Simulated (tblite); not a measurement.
Run record: tight-binding relaxation, `[SiH3]N([SiH3])[C@@H]1C[CH2][AlH][CH2]1`.

Computed with GFN2-xTB geometry optimisation, gas phase (tblite 0.8.0). Start geometry: from a force field or distance geometry. A driver script takes a list of jobs; this job's settings line and coordinates (Å) are shown.

Command:
```bash
OMP_NUM_THREADS=1 python probes_run.py task.json out
```

Input:
```
{"job": {"kind": "relax", "xc": "GFN2-xTB", "basis": "xTB"}, "charge": 0, "multiplicity": 1}
Si    -2.100100    -1.332100     0.505100
N     -1.216900     0.226900     0.250500
Si    -2.198500     1.126900    -0.943900
C      0.172900     0.004500    -0.238700
C      1.017700    -0.813400     0.799000
C      2.493000    -0.813900     0.402800
Al     2.818200     0.968000    -0.338500
C      0.905100     1.344100    -0.475000
H     -3.528800    -1.067100     0.761000
H     -1.588400    -2.032700     1.690900
H     -1.973000    -2.184000    -0.686100
H     -1.704700     2.500300    -1.087600
H     -2.161200     0.452400    -2.240900
H     -3.599500     1.219800    -0.493500
H      0.150200    -0.566200    -1.186300
H      0.678000    -1.866300     0.856800
H      0.904700    -0.356400     1.805600
H      2.702200    -1.582300    -0.374400
H      3.132500    -0.994900     1.303200
H      3.782000     1.955000     0.478000
H      0.623700     2.103500     0.290900
H      0.680500     1.727000    -1.496400
```

Output:
```
step      E/eV     max force
  0    -629.30325    1.928
  1    -629.49382    1.658
  2    -629.70871    1.140
  3    -629.80721    0.890
  4    -629.93472    0.735
  5    -629.98589    0.764
  6    -630.04454    0.483
  7    -630.07666    0.434
  8    -630.09970    0.331
  9    -630.12015    0.389
... (205 lines left out)
215    -630.56751    0.016
216    -630.56754    0.012
217    -630.56758    0.012
218    -630.56761    0.014
219    -630.56765    0.013
220    -630.56768    0.015
221    -630.56772    0.012
222    -630.56774    0.012
223    -630.56776    0.010
224    -630.56777    0.006
```

«max force» is the largest atomic force in eV/Å.

From which step on does the largest force stay under 0.1 eV/Å, and how much energy is left to gain from there?

From step 164 (0.099 eV/Å), 25.0 meV above the end.

In short: energy lowered by 29.2 kcal/mol over 224 steps; largest atomic force 0.006 eV/Å at the end.

Give the final coordinates.

1.062 Å rms from the input after alignment:
```
atom  x, y, z in Å
Si1   -1.9837   -0.7193    1.1259
N2    -1.2298   -0.0537   -0.2895
Si3   -2.0796    0.6360   -1.6358
C4     0.2126    0.1322   -0.3071
C5     0.9721   -1.0870    0.2389
C6     2.4890   -0.9380   -0.0157
Al7    2.6044    1.0174    0.3768
C8     0.6540    1.4138    0.4379
H9    -3.4072   -0.4167    1.0294
H10   -1.4427   -0.1160    2.3515
H11   -1.7699   -2.1713    1.1806
H12   -2.0032    2.1048   -1.6248
H13   -1.4345    0.1423   -2.8586
H14   -3.4655    0.1951   -1.5504
H15    0.5204    0.2443   -1.3596
H16    0.5691   -1.9909   -0.2252
H17    0.7864   -1.1535    1.3140
H18    2.7026   -1.2051   -1.0600
H19    3.0363   -1.6694    0.5887
H20    3.8216    1.9498    0.5151
H21    0.1877    1.4148    1.4311
H22    0.2495    2.2897   -0.0805
```

How long does this job take on one thread, Arm Neoverse N1 (aarch64), shared host with 64 logical CPUs at a one-minute load of 52?

About 4.1 s.
Labels such as C1 count atoms from 1, the log's own numbers from 0.
